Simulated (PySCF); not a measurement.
# Predicted spectroscopic data

Computational details: structure optimised with GFN2-xTB, J couplings at B3LYP/pcJ-1 (spin–dipole term left out of most H,H and C,H couplings), σ from GIAO-PBE0/pcSseg-1, in PySCF 2.14 (equivalent nuclei averaged, relativity neglected, isolated molecule, single conformer).

Shifts are taken against calculated references (same method and geometry level): TMS for ¹H, ¹³C. Multiplet labels drop J under 1 Hz and among equivalent protons, and merge close values. Unscaled 3J(H,H) run several per cent high. Where no couplings were computed, multiplicities follow the n + 1 count of equivalent neighbours, and m marks all less simple cases (inequivalent or close neighbours, rings, F or P nearby). Shifts are as computed. Against solution values, carbons near 30 ppm lie about +3 ppm off and those near 130 ppm about +5 ppm. Of 1211 compounds with measured shifts, 218 miss one by over three times the rms of a fit or turn the order of signals round; such compounds aren't used in these exercises. OH and NH positions are gas-phase values without hydrogen bonding to other molecules.

**1.** SMILES CN[SiH2]O[SiH2]N([SiH3])[SiH3], CH14N2OSi4. ¹H NMR (600 MHz, computed): δ 5.30 (s, 2H), 5.29 (s, 2H), 4.77 (s, 6H), 2.76 (s, 3H), 0.23 (br s, 1H). ¹³C{¹H} NMR (computed): δ 27.8.

**2.** `N(C)(C)C`, C3H9N. ¹H NMR (600 MHz, computed): δ 2.13 (s, 9H). ¹³C{¹H} NMR (computed): δ 48.9 (CH3).

Wall times: B3LYP/pcJ-1 indirect spin-spin coupling (13 atoms), 20 s; PBE0/pcSseg-1 NMR shielding (2 runs, 13 to 22 atoms), 9.5 to 46 s each. They ran on one thread of Intel Xeon 6975P-C (where recorded). The times give a sense of scale, and aren't a controlled comparison. Some hosts were shared with other jobs, which can slow a run.
